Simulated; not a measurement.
H2SSi, SMILES `[SiH]S` (charge 0, multiplicity 3).

Z-matrix (Å, degrees):
```
Si
H 1 1.4965
S 1 2.1142 2 117.87
H 3 1.3476 1 98.26 2 -93.07
```
Charge 0, spin multiplicity 3.

Frozen-core energies in 6-31g from the program at a geometry from PBE0-D3(BJ)/def2-TZVP; the HF reference has <S^2> = 2.01 and the T1 diagnostic is 0.017.

| level | energy (Ha) |
|---|---|
| HF | -687.47023 |
| MP2 | -687.55278 |
| CCSD | -687.57525 |

Estimate the energies of CCSD(T), CCSDT, CCSDT(Q) and CCSDTQ, and give each level's difference from CCSDTQ.


| level | energy (Ha) | difference from CCSDTQ (mHa) |
|---|---|---|
| MP2 | -687.55278 | 24.94 |
| CCSD | -687.57525 | 2.47 |
| CCSD(T) | -687.57709 | 0.63 |
| CCSDT | -687.57761 | 0.11 |
| CCSDT(Q) | -687.57772 | 0.00 |
| CCSDTQ | -687.57772 | 0.00 |
